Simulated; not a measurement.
Reactions of CH6BFOSi, SMILES `OB([SiH3])CF`.

Computed with an electronic-structure code on PBE0-D4/def2-TZVP structures; ΔE is electronic, products minus reactants. CBS: MP2 limit from def2 TZ/QZ plus the TZ coupled-cluster correction, frozen cores. This one scheme is used for every species. Functionals use def2-TZVPP. def2 core potentials past Kr. For Cd, Ga outer-core shells are correlated without core-valence functions, which leaves a few kJ/mol of doubt a bond. Scalar relativity is left out up to krypton. One conformer a species, not always the lowest.

```json
{"reaction": "`OB([SiH3])CF` + `C=C(O)O` → `C=C(O)OCF` + `OB[SiH3]`", "CCSD(T)/CBS(def2) (kJ/mol)": "59"}
{"reaction": "`OB([SiH3])CF` → `OBCF` + `[SiH2]`", "CCSD(T)/CBS(def2) (kJ/mol)": "?"}
{"reaction": "`OB([SiH3])CF` + `[OH][Cd][OH]` → `OBCF` + `[OH][Cd][O][SiH3]`", "CCSD(T)/CBS(def2) (kJ/mol)": "?"}
{"reaction": "`OB([SiH3])CF` + `[Cl][GaH][Cl]` → `OB(Cl)CF` + `[SiH3][GaH][Cl]`", "CCSD(T)/CBS(def2) (kJ/mol)": "-2"}
{"reaction": "`OB([SiH3])CF` + `CSSS` → `[SiH3]SS` + `CSB(O)CF`", "CCSD(T)/CBS(def2) (kJ/mol)": "-147"}
{"reaction": "`OB([SiH3])CF` + `[OH][GaH2]` → `[SiH3][O][GaH2]` + `OBCF`", "CCSD(T)/CBS(def2) (kJ/mol)": "-119"}
{"reaction": "`OB([SiH3])CF` + CH₃SH → `CSB(O)CF` + SiH₄", "CCSD(T)/CBS(def2) (kJ/mol)": "-89"}
{"reaction": "`OB([SiH3])CF` → `B[SiH](F)OC`", "CCSD(T)/CBS(def2) (kJ/mol)": "-88"}
{"reaction": "`OB([SiH3])CF` → `CB(F)[SiH2]O`", "CCSD(T)/CBS(def2) (kJ/mol)": "?"}
{"reaction": "`OB([SiH3])CF` + `FBBF` → `OB(F)CF` + `FBB[SiH3]`", "CCSD(T)/CBS(def2) (kJ/mol)": "-37"}
```

Q: Fill in the missing values. (Best estimate.)

A: the program gave: `OB([SiH3])CF` → `OBCF` + `[SiH2]`: +217.0 kJ/mol; `OB([SiH3])CF` + `[OH][Cd][OH]` → `OBCF` + `[OH][Cd][O][SiH3]`: -124.8 kJ/mol; `OB([SiH3])CF` → `CB(F)[SiH2]O`: -183.0 kJ/mol.

Largest T1 diagnostic: 0.017, for `[OH][Cd][OH]`.

Wall-clock times of runs on species here (3 to 12 atoms): PBE0-D4/def2-TZVPP single point (23 runs), 0.25 to 4.5 s each on 2 to 4 threads; PBE0-D4/def2-TZVP relaxation (23 runs), 1.3 s to 1.8 min each on 2 to 4 threads; CCSD(T)/def2-TZVPP single point (23 runs), 0.35 s to 7 min each on 2 to 4 threads, plus one NVIDIA H100 GPU for one of the runs; PBE0-D4/def2-TZVP vibrational analysis (19 runs), 0.9 s to 2.3 min each on 2 to 4 threads. They ran on various AMD EPYC, Arm Neoverse and Intel Xeon processors (where recorded). Some hosts and some GPUs were shared, and the program was a development build.
